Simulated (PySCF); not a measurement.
## Telling isomers of C8H12 apart by NMR

[PySCF 2.14.0 with density-fitted response routines: PBE0/pcSseg-1 with gauge-including orbitals; structure optimised with GFN2-xTB; one averaged value for each set of equivalent atoms; non-relativistic Hamiltonian; single conformer; no solvent]

δ = σ(ref) − σ, references computed at the same level: $^{1}$H and $^{13}$C against TMS. Where no couplings were computed, multiplicities follow the n + 1 count of equivalent neighbours, and m marks all less simple cases (inequivalent or close neighbours, rings, F or P nearby). Shifts are as computed. Against solution values, carbons near 30 ppm lie about +3 ppm off and those near 130 ppm about +5 ppm (rms about the fit 2.1 ppm; single classes can miss by 10 ppm). Of 1328 compounds with measured shifts, 309 miss one by over three times the rms of a fit or turn the order of signals round; such compounds aren't used in these exercises. Signals without a measured value on file couldn't be tested in this way; 1H shifts scatter by 0.2 ppm about their fit, and single ones miss by 0.5 ppm.

(1) Tabulate the signals of `C=CCCC=C1CC1`, `C=C/C=C\[C@H](C)C=C`, `C=C/C=C/CCC=C` and their relative energies.

(2) What is the quickest way to tell C=CCCC=C1CC1 from C=C/C=C/CCC=C?

(3) What is the quickest way to tell C=C/C=C\[C@H](C)C=C from C=C/C=C/CCC=C?

(4) What is the quickest way to tell C=CCCC=C1CC1 from C=C/C=C\[C@H](C)C=C?

## Answers

(1) 
```tsv
SMILES	carbon types	δC	δH	E rel. (kcal/mol)
C=CCCC=C1CC1	1×C 2×CH 5×CH2	147.5, 127.3, 126.9, 123.4, 41.0, 35.6, 4.8, 3.7	6.42 (t, 1H), 6.14 (m, 1H), 5.40 (m, 1H), 5.39 (m, 1H), 2.34 (m, 2H), 2.26 (m, 2H), 1.04 (m, 2H), 1.03 (m, 2H)	15.5
C=C/C=C\[C@H](C)C=C	5×CH 2×CH2 1×CH3	150.3, 145.6, 139.8, 135.9, 125.0, 118.0, 39.6, 18.3	7.04 (m, 1H), 6.22 (m, 1H), 6.20 (m, 1H), 5.54 (m, 1H), 5.47 (m, 1H), 5.38 (m, 1H), 5.30 (m, 1H), 5.28 (m, 1H), 3.43 (m, 1H), 1.17 (d, 3H)	1.0
C=C/C=C/CCC=C	4×CH 4×CH2	147.8, 145.5, 144.1, 141.5, 122.3, 120.7, 39.6, 39.2	6.59 (m, 1H), 6.37 (m, 1H), 6.30 (m, 1H), 5.88 (m, 1H), 5.42 (m, 1H), 5.37 (m, 1H), 5.31 (m, 1H), 5.23 (m, 1H), 2.30 (m, 2H), 2.20 (m, 2H)	0.0
```

Energies are electronic energies at PBE0/pcSseg-1 on these geometries, without zero-point or thermal terms, each for the one conformer computed, which needn't be the lowest.

(2) Both give the same number of carbon signals, but DEPT or the intensities differ. The first has a fully substituted alkene carbon (C) at 127.3 ppm, the second an alkene CH at 141.5 ppm. Their most deshielded carbons lie at 147.5 and 147.8 ppm.

(3) Both give the same number of carbon signals, but DEPT or the intensities differ. The first has an allylic sp3 CH at 39.6 ppm, the second an allylic sp3 CH2 at 39.6 ppm. Their most deshielded carbons lie at 150.3 and 147.8 ppm. In the proton spectra the most deshielded non-exchanging signals are 7.04 (m, 1H) and 6.59 (m, 1H).

(4) Both give the same number of carbon signals, but DEPT or the intensities differ. The first has a fully substituted alkene carbon (C) at 127.3 ppm, the second an allylic sp3 CH at 39.6 ppm. Their most deshielded carbons lie at 147.5 and 150.3 ppm. In the proton spectra the most deshielded non-exchanging signals are 6.42 (t, 1H) and 7.04 (m, 1H).

Run times: 3 timed runs behind this (PBE0/pcSseg-1 NMR shielding; inputs of 20 atoms) took 28 to 48 s of wall time each, on one thread of Arm Neoverse N1 or Intel Xeon Platinum 8488C. The hosts were shared with other jobs, which can slow a run.
